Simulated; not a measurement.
B V, 1 electrons, occupied as 1s1 (the NIST ground configuration). All-electron calculation, non-relativistic Kohn-Sham, SOGGA, spin-polarised, spherical densities, point nucleus; open shells are filled with parallel spins first. Program: a radial shooting solver on a logarithmic mesh with Libxc functionals.

Radial electron density D(r) = 4 pi r^2 rho(r):

```
   r/bohr * D(r) (the largest magnitude, 2.68, reaches the edge; | marks zero)
  0.01986 |  *
  0.02151 |   *
  0.02312 |   *
  0.02504 |    *
  0.02691 |     *
  0.02892 |     *
  0.03133 |      *
  0.03367 |       *
  0.03648 |        *
   0.0392 |          *
  0.04246 |           *
  0.04563 |            *
  0.04943 |              *
  0.05312 |                *
  0.05755 |                  *
  0.06185 |                    *
    0.067 |                      *
    0.072 |                         *
  0.07737 |                           *
  0.08382 |                              *
  0.09007 |                                 *
  0.09758 |                                    *
   0.1049 |                                      *
   0.1136 |                                         *
   0.1221 |                                            *
   0.1322 |                                              *
   0.1421 |                                                 *
    0.154 |                                                   *
   0.1654 |                                                    *
   0.1778 |                                                     *
   0.1926 |                                                      *
    0.207 |                                                      *
   0.2242 |                                                     *
    0.241 |                                                    *
    0.261 |                                                  *
   0.2805 |                                               *
   0.3039 |                                            *
   0.3266 |                                         *
   0.3538 |                                    *
   0.3802 |                                *
   0.4118 |                           *
   0.4426 |                       *
   0.4756 |                   *
   0.5152 |               *
   0.5537 |            *
   0.5998 |        *
   0.6446 |      *
   0.6983 |    *
   0.7504 |  *
   0.8129 | *
   0.8736 |*
   0.9464 |*
    1.017 *
    1.102 *
    1.184 *
```

D(r) has 1 maximum, at r = 0.200 bohr.

Timing: the calculation behind this took 0.06 s (wall time) on one thread (processor not recorded).
